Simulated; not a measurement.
Program: an electronic-structure code. Geometries: PBE0-D4/def2-TZVP. ΔE: electronic, gas phase. CBS: MP2 limit from def2 TZ/QZ plus the TZ coupled-cluster correction, frozen cores. This one scheme is used for every species, atoms too. Functionals use def2-TZVPP. B3LYP here is the variant with VWN-RPA as its local correlation; programs differ in this. Open shells (•) are unrestricted, without spin–orbit coupling. Spin–orbit coupling would lower the free atoms: a little for B, C, Si.

`CB1B[SiH2]1` → 2 B• + C• + 6 H• + Si•  (atomization)

```csv
level,ΔE (kJ/mol)
B3LYP,3438.9
SCS-MP2/def2-QZVPP,3428.3
```

(1) What does CCSD(T)/CBS give? (Estimate.)

Largest T1 diagnostic among the species: 0.015.

## Answers

(1) The calculation gave: +3432.3 kJ/mol. The listed levels differ from it by 6.6, -4.0 kJ/mol.

From PBE to PBE0 (25 % exact exchange), in def2-TZVPP and without D4, ΔE moves by −39.1 kJ/mol: exact exchange takes away binding that semilocal exchange gives to molecules. At CCSD(T), def2-SVP lies −153.7 kJ/mol from the extrapolated value and def2-TZVPP −73.2 kJ/mol: correlation converges slowly with the basis, and small sets miss more of it in the bonded molecule than in its fragments.

For atomizations the MP2-based limit and the directly extrapolated one differ by several kJ/mol either way, and by 10 to 25 for some Ge, Se and Sn compounds, so smaller differences from it don't rank the levels.

Wall times of runs on species here (10 atoms): CCSD(T)/def2-SVP single point, 2.2 s; PBE0-D4/def2-TZVPP single point, 2.8 s; MP2/def2-QZVPP single point, 21 s; PBE0-D4/def2-TZVP relaxation, 24 s; CCSD(T)/def2-TZVPP single point, 56 s; PBE0-D4/def2-TZVP vibrational analysis, 2 min. They ran on 2 threads of Arm Neoverse V2. The hosts were shared, and the program was a development build.
